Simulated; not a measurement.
## K⁺ ··· CH2O2

The pair of K⁺ (SMILES [K+], atom 1) and CH2O2 (SMILES OC=O, atoms 2–6), both closed shells, in one local arrangement (a lower one may exist), relaxed at PBE0-D4/def2-TZVP:

```csv
atom,x (Å),y (Å),z (Å)
K1,-0.3253,-0.0270,-3.2333
O2,0.5452,-0.2009,1.4404
C3,-0.2776,0.1786,0.5004
O4,-0.1063,0.0139,-0.6889
H5,1.3221,-0.6378,1.0558
H6,-1.1582,0.6731,0.9257
```

Basis: def2-TZVPPD, with def2-QZVPPD for the basis limit; cores frozen in the correlated methods. The outer core shell of Li, Na, Mg and K is correlated. The def2 sets are not built for correlating such inner shells, so the correlated values are less sure here. B3LYP uses VWN-RPA correlation. Extrapolation: Hartree–Fock as exp(−7.88 √X), correlation as X^−2.97. Interaction energies count from these two fragments, frozen as in the pair, with the counterpoise correction; negative means bound.

Q: What is the interaction energy by CCSD(T) at an estimated basis limit (MP2 extrapolated from triple and quadruple zeta, plus CCSD(T) − MP2 in triple zeta)? (To be estimated.)

A: By the calculation: -84.8 kJ/mol. Hartree–Fock alone gives -86.3 kJ/mol at the basis limit. It counts from the two fragments frozen as in the pair.

The same quantity by other methods in triple zeta, and each one's difference from that estimate:
```csv
method,E_int (kJ/mol),difference
PBE-D4,-83.9,0.8
revPBE-D4,-79.6,5.2
BLYP-D4,-83.9,0.8
r2SCAN-D4,-84.6,0.1
B97M-V,-85.0,-0.2
PBE0-D4,-86.0,-1.3
B3LYP-D4,-86.9,-2.2
HSE06-D4,-86.0,-1.2
wB97X-V,-86.0,-1.3
wB97M-V,-85.9,-1.1
B2PLYP,-82.8,1.9
HF,-85.4,-0.7
MP2,-79.8,4.9
CCSD,-81.1,3.6
CCSD(T),-80.3,4.5
```
Differences are method less estimate.

Q: Which atoms make the shortest contact between the fragments?

A: K1 and O4, 2.55 Å apart.

Energy to bend the free fragments (PBE0-D4 minima) into their shapes in the pair, CCSD(T)/def2-TZVPPD: CH2O2 3.5 kJ/mol. This must be added to the interaction energy to get the binding energy from relaxed fragments.

Basis-set superposition shift (counterpoise-corrected less uncorrected): CCSD(T) 4.8; MP2 4.4; HF 0.4; PBE0-D4 0.9; wB97M-V 0.7 kJ/mol.

No T1 diagnostic of these runs exceeds 0.017.

For scale, one of the runs: CCSD(T)/def2-TZVPPD, 187 basis functions, launched by `dft run in.yaml --threads 2 --pin off --events-out ev --progress --plain --max-ram 5222MiB`. Time: 59 s of wall clock on 2 CPU threads; the host was shared. Peak host memory: 2.1 GiB.
